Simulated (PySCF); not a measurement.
CH6O2Si2. Atoms are numbered in the order given.

```xyz
11

O     -1.5642    -0.0879     0.0000
C     -0.3676    -0.3507     0.0000
Si     0.2430    -2.1945     0.0000
Si     0.7740     1.2340     0.0000
O     -0.3530     2.4530     0.0000
H      1.0925    -2.3936     1.2110
H     -0.9143    -3.1282     0.0000
H      1.0925    -2.3936    -1.2110
H      1.6390     1.2436     1.2130
H      1.6390     1.2436    -1.2130
H     -1.2437     2.0571     0.0000
```
Charge 0, spin multiplicity 1.

Geometry optimised at B3LYP-D3(BJ)/def2-SVP. A frequency run showed that this geometry is not a minimum. This is a generated structure with no PubChem entry under its InChIKey; it may be hypothetical. Other conformers were not sampled.

The numbers are results of PBE/def2-TZVP (PySCF), not measurements.

ESP charges are fitted to the potential on shells at 1.4 to 2.0 van der Waals radii. Atomic charges (e):

| atom | IAO | Mulliken | ESP fit | meta-Löwdin | Löwdin |
|---|---|---|---|---|---|
| O1 | -0.34 | -0.25 | -0.35 | -0.34 | 0.14 |
| C2 | -0.11 | 0.08 | 0.24 | -0.03 | -0.51 |
| Si3 | 0.49 | 0.10 | 0.10 | 0.36 | 0.27 |
| Si4 | 0.90 | 0.31 | 0.48 | 0.76 | 0.16 |
| O5 | -0.78 | -0.48 | -0.56 | -0.72 | -0.12 |
| H6 | -0.09 | -0.01 | -0.04 | -0.06 | -0.02 |
| H7 | -0.08 | 0.00 | 0.00 | -0.06 | -0.02 |
| H8 | -0.09 | -0.01 | -0.04 | -0.06 | -0.02 |
| H9 | -0.13 | -0.03 | -0.10 | -0.09 | -0.03 |
| H10 | -0.13 | -0.03 | -0.10 | -0.09 | -0.03 |
| H11 | 0.36 | 0.32 | 0.36 | 0.35 | 0.18 |

Computed Mayer and Wiberg (Löwdin basis) orders of the bonds:
```
bond     Mayer  Wiberg
-------  -----  ------
O1–C2     1.91    2.67
C2–Si3    0.93    1.13
C2–Si4    0.90    1.03
Si4–O5    1.27    1.72
Si3–H6    0.93    0.94
Si3–H7    0.95    0.95
Si3–H8    0.93    0.94
Si4–H9    0.91    0.92
Si4–H10   0.91    0.92
O5–H11    0.84    0.97
```
